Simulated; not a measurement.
The numbers below are computed, except where a source is named.
Neutral roentgenium, 111 electrons, occupied as [Rn] 5f14 6d10 7s1 (a chosen configuration; the ground configuration is not known). Code: a radial shooting solver on a logarithmic mesh with Libxc functionals. Model: non-relativistic Kohn-Sham, AM05, spin-polarised, spherical densities, point nucleus; open shells are filled with parallel spins first (spin-orbit coupling, left out, can overturn this in heavy ions); relativity is left out, which matters for an element this heavy.

Local quantities along the radius. ELF = 1/(1 + alpha^2) is the electron localisation function; alpha = (tau - tau_W)/tau_unif compares the Pauli kinetic energy density with that of the uniform gas (summed over spins).

r (bohr)	ELF	alpha
0.000626	0.999	0.02526
0.000862	0.999	0.02710
0.001197	0.999	0.02995
0.001648	0.999	0.03428
0.002288	0.998	0.04154
0.003176	0.997	0.05425
0.004373	0.994	0.07774
0.006071	0.984	0.1288
0.008361	0.942	0.2479
0.01161	0.760	0.5626
0.01611	0.418	1.180
0.02219	0.364	1.322
0.0308	0.610	0.7991
0.04242	0.685	0.6776
0.05888	0.452	1.102
0.08174	0.477	1.047
0.1126	0.650	0.7331
0.1563	0.386	1.260
0.2152	0.591	0.8317
0.2987	0.621	0.7820
0.4147	0.280	1.605
0.5711	0.713	0.6338
0.7928	0.429	1.153
1.092	0.464	1.076
1.516	0.667	0.7061
2.104	0.424	1.167
2.897	0.223	1.868
4.022	0.227	1.843
5.539	0.345	1.378
7.689	0.421	1.172
10.67	0.333	1.414

On this mesh the ELF has minima near r = 0.019, 0.069, 0.16, 0.41, 0.93, 3.4 bohr, which separate the shells, and maxima near 0.036 (0.69), 0.11 (0.65), 0.25 (0.71), 0.57 (0.71), 1.5 (0.67), 7.7 (0.42).

Self-consistent cycle (total energy in hartree, residual of the potential): 1: -40067.67270, 6e+00; 2: -40068.79179, 3e+00; 3: -40069.23323, 5e-01; 4: -40069.25805, 2e-01; 5: -40069.26123, 3e-02; 6: -40069.26134, 3e-02; 7: -40069.26163, 3e-03; 8: -40069.26163, 2e-04; 9: -40069.26163, 1e-04; 10: -40069.26163, 5e-06; 11: -40069.26163, 2e-06; 12: -40069.26163, 2e-07; 13: -40069.26163, 6e-09.

The run behind this took 0.28 s of wall time on one thread of Arm Neoverse V2. The host was shared with other jobs, which can slow a run.
